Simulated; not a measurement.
CH10OSi2, closed shell: at the start structure of a reaction step.

The input file, in.yaml:

```yaml
crystal:
  periodic: [false, false, false]
  atoms:
    - {symbol: Si, position_ang: [-0.427983, 0.189519, 0.307757]}
    - {symbol: H, position_ang: [0.252250, 1.514668, 0.285720]}
    - {symbol: O, position_ang: [-1.848308, 0.275207, 1.127755]}
    - {symbol: C, position_ang: [-2.897180, 1.128755, 0.735371]}
    - {symbol: H, position_ang: [-0.653225, -0.240372, -1.100778]}
    - {symbol: H, position_ang: [0.403114, -0.806326, 1.023928]}
    - {symbol: H, position_ang: [2.189946, 0.036814, -1.032201]}
    - {symbol: Si, position_ang: [2.948300, -1.230373, -0.857274]}
    - {symbol: H, position_ang: [-3.260922, 0.883005, -0.269367]}
    - {symbol: H, position_ang: [-3.720851, 1.005952, 1.440497]}
    - {symbol: H, position_ang: [-2.585695, 2.180048, 0.745779]}
    - {symbol: H, position_ang: [2.046167, -2.382706, -1.102255]}
    - {symbol: H, position_ang: [3.484404, -1.295757, 0.524694]}
    - {symbol: H, position_ang: [4.069982, -1.258434, -1.829827]}
basis:
  gaussian: {orbitals: def2-TZVPP}
hamiltonian: {xc: {name: B97M-V}}
```

Command:

```bash
dft run in.yaml --threads 8 --pin off --events-out ev --progress --plain --max-ram 19148MiB
```

Output of the program:

```
Functional definition: B97M-V
  name "B97M-V"
  cite "Mardirossian & Head-Gordon, J. Chem. Phys. 142, 074111 (2015) doi:10.1063/1.4907719"
  cite "Becke, J. Chem. Phys. 107, 8554 (1997) doi:10.1063/1.475007"
  cite "Vydrov & Van Voorhis, J. Chem. Phys. 133, 244103 (2010) doi:10.1063/1.3521275"
  # Of w^i u^j: cxij and so on, Table III.
  parameter cx00 = 1.000
  parameter cx01 = 1.308
  parameter cx02 = 1.901
  parameter cx10 = 0.416
  parameter cx11 = 3.070
  parameter css00 = 1.000
  parameter css02 = -1.855
  parameter css10 = -5.668
  parameter css32 = -20.497
  parameter css42 = -20.364
  parameter cos00 = 1.000
  parameter cos01 = 1.573
  parameter cos03 = -6.298
  parameter cos10 = 2.535
  parameter cos32 = -6.427
  parameter b = 6.0
  parameter c = 0.01
  gx(w, u) = cx00 + cx01*u + cx02*u^2 + (cx10 + cx11*u)*w
  gss(w, u) = css00 + css02*u^2 + css10*w + (css32*w^3 + css42*w^4)*u^2
  gos(w, u) = cos00 + cos01*u + cos03*u^3 + cos10*w + cos32*w^3*u^2
  exchange = spin_sum(e_x_unif_s*gx(b97_w, b97_u_x))
  correlation = spin_sum(e_c_pw_mod_same_spin*gss(b97_w, b97_u_same))
      + integral(e_c_pw_mod_opposite_spin*gos(b97_w_opposite, b97_u_opposite)) + vv10(b, c)
1497 factors; their error is unknown
mean field evaluation 1: about -18993.5632 eV, gradient 5.4e1 eV
mean field evaluation 2: about -18979.6543 eV, gradient 9.9e1 eV
mean field evaluation 4: about -18999.5406 eV, gradient 6.2e0 eV
mean field evaluation 8: about -18999.6318 eV, gradient 6.2e-2 eV
mean field evaluation 16: about -18999.5857 eV, gradient 1.5e-4 eV
mean field -18999.58573727 eV, -698.2218974630 hartree, gradient 5.0e-5 eV, S^2 0.000000; 0 other end points of the search recorded, 0 dependent functions left out
reference -18999.58581975 eV, -698.2219004941 hartree; 26, 26 occupied and 260, 260 virtual orbitals, 1497 factors
Total energy: -18999.58581975 eV, -698.2219004941 hartree
```

Hardware: 8 CPU threads of an Intel Xeon 6975P-C, shared host. Wall time about 3.1 s.
